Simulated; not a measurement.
Species: neutral barium. Configuration: [Kr] 4d10 5s1 5p6 6s2 6p1 (not the ground configuration). Calculated with a radial shooting solver on a logarithmic mesh with Libxc functionals: scalar-relativistic Kohn-Sham, r2SCAN, spin-unpolarised, spherical densities, finite nucleus; meta-GGA in the generalised Kohn-Sham scheme; Fermi nuclear charge, rms radius 4.8378 fm.

Local quantities along the radius. ELF = 1/(1 + alpha^2) is the electron localisation function; alpha = (tau - tau_W)/tau_unif compares the Pauli kinetic energy density with that of the uniform gas; s = |grad rho|/(2 (3 pi^2)^(1/3) rho^(4/3)) is the reduced gradient; -r V(r) is the screened charge that the Kohn-Sham potential presents (atomic units). tau is taken from the large components.

r (bohr)    ELF    alpha       s  -r V(r)
0.001053  0.999  0.02380  0.7809    55.74
0.001438  0.999  0.02419  0.6791    55.63
0.001965  0.999  0.02545  0.6077    55.47
0.002685  0.999  0.02793  0.5607    55.26
0.003668  0.999  0.03234  0.5341    54.97
0.005011  0.998  0.04006  0.5256    54.58
0.0069    0.997  0.05460  0.5355    54.03
0.009427  0.993  0.08268  0.5648    53.32
0.01288   0.980   0.1442  0.6156    52.39
0.01759   0.920   0.2952  0.6831    51.19
0.02404   0.686   0.6764  0.7261    49.59
0.0331    0.361    1.331  0.6096    47.46
0.04522   0.377    1.286  0.3501    45.05
0.06178   0.652   0.7310  0.2908    42.23
0.0844    0.743   0.5882  0.4149    38.76
0.1153    0.489    1.023  0.5098    34.68
0.1575    0.350    1.364  0.2872    30.22
0.2169    0.687   0.6756  0.2630    25.78
0.2963    0.715   0.6321  0.5408    21.19
0.4049    0.215    1.909  0.6048    16.66
0.5531    0.559   0.8882  0.1776    12.96
0.7556    0.755   0.5698  0.4726    9.427
1.032     0.369    1.308  0.7681    6.457
1.422     0.376    1.288  0.5282    4.618
1.942     0.677   0.6909  0.7800    3.260
2.653     0.188    2.079   1.205    1.929
3.625     0.269    1.650  0.6399    1.588
4.952     0.790   0.5151  0.9712    1.145
6.765     0.573   0.8631   2.037   0.8350
9.316     0.064    3.824   5.082   0.2211
12.73     0.002    23.06   15.16   0.1441

On this mesh the ELF has minima near r = 0.039, 0.14, 0.40, 1.2, 3.1 bohr, which separate the shells, and maxima near 0.084 (0.74), 0.25 (0.76), 0.65 (0.76), 1.9 (0.68), 5.0 (0.79).

Run time: the run behind this took 0.19 s (wall time) on one thread (processor not recorded).
